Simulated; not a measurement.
Consider the ligand exchange at a Ge–C bond: `FC[CH](Cl)[GeH3]` + `NB(O)Cl` → `NB(Cl)[O][GeH3]` + `FCCCl`.

Isolated molecules relaxed with PBE0-D4/def2-TZVP; ΔE leaves out vibrations. CCSD(T)/CBS is the MP2 limit (def2-TZVPP, def2-QZVPP) plus CCSD(T) − MP2 in def2-TZVPP, frozen cores. This one scheme is used for every species. DFT in def2-TZVPP. For Ge outer-core shells are correlated without core-valence functions, which leaves a few kJ/mol of doubt a bond. Scalar relativity is left out up to krypton. One conformer a species, not always the lowest.

| level | ΔE (kJ/mol) |
| --- | --- |
| PBE-D4 | -29.9 |
| r2SCAN-D4 | -37.0 |
| ωB97M-V | -37.5 |
| MP2/def2-QZVPP | -36.1 |

(1) What does CCSD(T)/CBS give? (An estimate is asked.)

Largest T1 diagnostic among the species: 0.012.

Answers

(1) The program gave: -36.3 kJ/mol. The listed levels differ from it by 6.4, -0.7, -1.2, 0.2 kJ/mol.

From PBE to PBE0 (25 % exact exchange), in def2-TZVPP and without D4, ΔE moves by −3.5 kJ/mol. The D4 term adds +3.0 kJ/mol with B3LYP and +1.4 kJ/mol with PBE0; it sums over pairs of atoms, weighted by their polarisabilities, and B3LYP, whose exchange is more repulsive, gets the larger term. In def2-TZVPP, CCSD(T) changes the Hartree–Fock value by +25.4 kJ/mol (the triples alone add +2.6 kJ/mol) and MP2 changes it by +28.0 kJ/mol.

B3LYP here is the variant with VWN-RPA as its local correlation; programs differ in this.

CCSD(T)/CBS has its own doubt, a few kJ/mol and more with outer-core shells, so smaller differences from it don't rank the levels.

Wall-clock times of runs on species here (7 to 11 atoms): PBE-D4/def2-TZVPP single point (4 runs), 1.8 to 4.8 s each; PBE0-D4/def2-TZVP vibrational analysis (2 runs), 64 s to 2.1 min each. They ran on 2 to 4 threads of AMD EPYC 7R13 (where recorded). Some hosts were shared, and the program was a development build.
